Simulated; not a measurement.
Pa9+, 82 electrons, occupied as [Hg] 6p2.

All-electron calculation, non-relativistic Kohn-Sham, LDA (Slater exchange, Perdew-Wang correlation), spin-unpolarised, spherical densities, point nucleus; relativity is left out, which matters for an element this heavy. Program: a radial shooting solver on a logarithmic mesh with Libxc functionals.

Energy parts (Ry):
| part | energy |
|---|---|
| total | -49965.5923 |
| kinetic | 49952.0566 |
| electron-nucleus | -117822.9320 |
| Hartree | 18731.2933 |
| exchange-correlation | -826.0101 |

Orbitals (lengths in bohr, moments of r in powers of bohr):
orbital  occ.  eigenvalue (Ry)   <1/r>
1s          2        -7221.681   90.40
2s          2        -1256.756   21.42
2p          6        -1215.953   21.48
3s          2        -321.9568   8.423
3p          6        -301.9964   8.390
3d         10        -264.5892   8.341
4s          2        -87.06824   3.802
4p          6        -77.90497   3.727
4d         10        -60.80620   3.576
4f         14        -37.16076   3.334
5s          2        -25.64192   1.769
5p          6        -22.10273   1.683
5d         10        -15.90602   1.494
6s          2        -10.09017  0.8560
6p          2         -8.86479  0.7988

The highest occupied level is 6p at -120.61 eV. The electron density at the nucleus is 5.431e+05 e/bohr^3. The density falls to 0.001 e/bohr^3 at r = 2.95 bohr. Virial ratio -V/T = 2.00027. For comparison, the ionisation energy in NIST's Atomic Spectra Database is 137 eV (theoretical). In exact Kohn-Sham theory the highest level is minus the ionisation energy, but local and semilocal functionals leave it too shallow, through self-interaction and a potential that decays too fast; potentials with the right tail come closer. Summed over all electrons, <r^2> = 30.82 bohr^2, which gives a Langevin (diamagnetic) susceptibility term of -24.4 x 10^-6 cm^3/mol.

Beside tabulated values, note that spin-unpolarised runs miss the spin-polarisation part of the exchange energy of open shells.

The run behind this needed 0.12 s of wall time on one thread (processor not recorded).
